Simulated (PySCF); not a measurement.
Al(F)3(NH3) (AlF₃H₃N), SMILES N.[F][Al]([F])[F] (of its parts, which are bonded in the computed structure), neutral, multiplicity 1.

The structure is a stationary point at B3LYP-D3(BJ)/def2-SVP.

Calculation: B3LYP/def2-TZVP run with PySCF.

Gas-phase values at a fixed geometry.

### Question
Estimate the frontier levels, gap, dipole moment and polarisability. (An estimate is asked for; the answer gives what the named calculation found.)

### Answer

```yaml
highest_occupied_level: -10.03 eV
lowest_empty_level: -0.92 eV
orbital_gap: 9.12 eV
dipole_moment: 6.31 D
quadrupole, principal values (traceless, Buckingham form, about the centre of nuclear charge): -8.07, -8.07, 16.14 D·Å
mean_static_polarisability: 29.0 bohr³ (4.29 Å³)
polarisability_principal_values: 28.4, 28.4, 30.0 bohr³
```
